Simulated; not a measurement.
Consider the cleavage of the Ge–Al bond: `[CH3][GeH2][AlH][C]#N` + `C[SiH2]O` → `C[SiH2][O][GeH2][CH3]` + `N#[C][AlH2]`.

Calculated with an electronic-structure code (gas phase, PBE0-D4/def2-TZVP geometries, no zero-point term in ΔE). CCSD(T)/CBS adds triple-zeta CCSD(T) − MP2 to the extrapolated MP2 energy (def2 sets, frozen cores). This one scheme is used for every species. DFT in def2-TZVPP. B3LYP here is the variant with VWN-RPA as its local correlation; programs differ in this. For Ge outer-core shells are correlated without core-valence functions, which leaves a few kJ/mol of doubt a bond. Scalar relativity is left out up to krypton. Each species was taken in one conformer, which may not be the lowest.

Q: Is it downhill or uphill in electronic energy at CCSD(T)/CBS, and by how much? (Best estimate.)

A: the program gave: Downhill: ΔE = -0.19 eV.

Q: What do these levels give: PBE0-D4, B3LYP-D4, PBE, r2SCAN, B3LYP, HF/def2-TZVPP, MP2/def2-TZVPP, SCS-MP2/def2-TZVPP, CCSD(T)/def2-TZVPP, MP2/def2-QZVPP, SCS-MP2/def2-QZVPP, MP2/CBS(def2)? (Estimate.)

A: Computed: PBE0-D4 -0.06, B3LYP-D4 -0.21, PBE 0.04, r2SCAN -0.13, B3LYP -0.15, HF/def2-TZVPP -0.41, MP2/def2-TZVPP -0.27, SCS-MP2/def2-TZVPP -0.32, CCSD(T)/def2-TZVPP -0.23, MP2/def2-QZVPP -0.25, SCS-MP2/def2-QZVPP -0.31, MP2/CBS(def2) -0.23 eV.

Largest T1 diagnostic among the species: 0.013.

From PBE to PBE0 (25 % exact exchange), in def2-TZVPP and without D4, ΔE moves by −0.06 eV. The D4 term adds −0.06 eV with B3LYP and −0.04 eV with PBE0; it sums over pairs of atoms, weighted by their polarisabilities, and B3LYP, whose exchange is more repulsive, gets the larger term. In def2-TZVPP, CCSD(T) changes the Hartree–Fock value by +0.19 eV (the triples alone add +0.01 eV) and MP2 changes it by +0.15 eV.

Wall-clock times of runs on species here (5 to 15 atoms): PBE0-D4/def2-TZVPP single point (4 runs), 0.85 to 6 s each on 2 to 4 threads, plus one NVIDIA H100 GPU for one of the runs; PBE0-D4/def2-TZVP vibrational analysis (3 runs), 61 s to 2.4 min each on 2 to 4 threads. They ran on AMD EPYC 7R13 or Intel Xeon Platinum 8375C (where recorded). Some hosts and some GPUs were shared, and the program was a development build.
